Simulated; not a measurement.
The numbers below are computed, except where a source is named.
Ac XLIX, configuration [Kr] 4d5 (the NIST ground configuration).

Level of theory: scalar-relativistic Kohn-Sham, PBE, spin-polarised, spherical densities, finite nucleus; open shells are filled with parallel spins first (spin-orbit coupling, left out, can overturn this in heavy ions); Fermi nuclear charge, rms radius 5.6697 fm (a radial shooting solver on a logarithmic mesh with Libxc functionals).

Energy parts (hartree):
total: -24089.3723
kinetic: 28181.7749
electron-nucleus: -56929.3605
Hartree: 5006.6711
exchange-correlation: -348.4578

Orbitals (lengths in bohr, moments of r in powers of bohr):
orbital  occ.  eigenvalue (hartree)      <r^2>
1s up       1             -4018.853  0.0002873
1s down     1             -4018.848  0.0002873
2s up       1             -813.0693   0.004308
2s down     1             -812.8058   0.004307
2p up       3             -697.1338   0.003787
2p down     3             -696.9103   0.003786
3s up       1             -265.7822    0.02709
3s down     1             -265.6516    0.02706
3p up       3             -233.1157    0.02849
3p down     3             -232.9695    0.02845
3d up       5             -203.9798    0.02347
3d down     5             -203.7577    0.02345
4s up       1             -120.4551     0.1095
4s down     1             -119.8094     0.1096
4p up       3             -108.5676     0.1204
4p down     3             -107.9345     0.1206
4d up       5             -97.03338     0.1204
4d down     0             -96.39870     0.1208

The highest occupied level is 4d up at -2640.4 eV. The electron density at the nucleus is 5.31e+06 e/bohr^3 (large components only). Spin moment in Bohr magnetons: 5. For comparison, the ionisation energy in NIST's Atomic Spectra Database is 2639 eV (theoretical). In exact Kohn-Sham theory the highest level is minus the ionisation energy, but local and semilocal functionals leave it too shallow, through self-interaction and a potential that decays too fast; potentials with the right tail come closer.

Cost: the run behind this needed 0.18 s of wall time on one thread (processor not recorded).
